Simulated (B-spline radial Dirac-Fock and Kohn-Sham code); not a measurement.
Model: Dirac-Fock (average of configuration) total-energy differences with a finite nucleus, the Breit interaction including its frequency dependence, and self-energy and vacuum-polarisation corrections. Program: a radial B-spline solver. No correlation.

**Question.** An atom or ion in its tabulated ground configuration has these computed binding energies (the last is its least bound level). Which is it?

```tsv
level	binding energy (eV)
3p1/2	8268.1
3d5/2	5310.3
4p1/2	2235.9
4d5/2	1265.0
4f5/2	804.0
6p1/2	76.81
6d	15.36
```

**Answer.** Sg⁺: Z = 106 with 105 electrons, [Rn] 5f14 6d3 7s2.

**Question.** An atom or ion in its tabulated ground configuration has these computed binding energies (the last is its least bound level). Which is it?

```
level  binding energy (eV)
   2s              34298.9
2p1/2              33414.9
2p3/2              27563.9
   3s              13202.9
3p1/2              12834.8
3p3/2              11299.2
   3d              10687.7
```

**Answer.** Fm⁷⁹⁺: Z = 100 with 21 electrons, [Ar] 3d3.

**Question.** An atom or ion in its tabulated ground configuration has these computed binding energies (the last is its least bound level). Which is it?

```
level  binding energy (eV)
   1s               7921.2
   2s               1145.6
2p1/2               1011.2
2p3/2                996.7
3p1/2                246.1
3p3/2                243.8
   3d                184.8
```

**Answer.** Co⁸⁺: Z = 27 with 19 electrons, [Ar] 3d1. The hydrogen-like estimate √(E/Ry) = 24.1 for the K level lies 2.9 below Z; the outermost level, at 184.8 eV, points to the charge.

**Question.** An atom or ion in its tabulated ground configuration has these computed binding energies (the last is its least bound level). Which is it?

| level | binding energy (eV) |
| --- | --- |
| 2s | 23397.4 |
| 2p1/2 | 22550.5 |
| 2p3/2 | 18340.3 |
| 4p3/2 | 1410.2 |
| 4d5/2 | 1085.0 |
| 5d5/2 | 367.6 |
| 6s | 277.6 |

**Answer.** Pu¹⁵⁺: Z = 94 with 79 electrons, [Xe] 4f14 5d10 6s1.
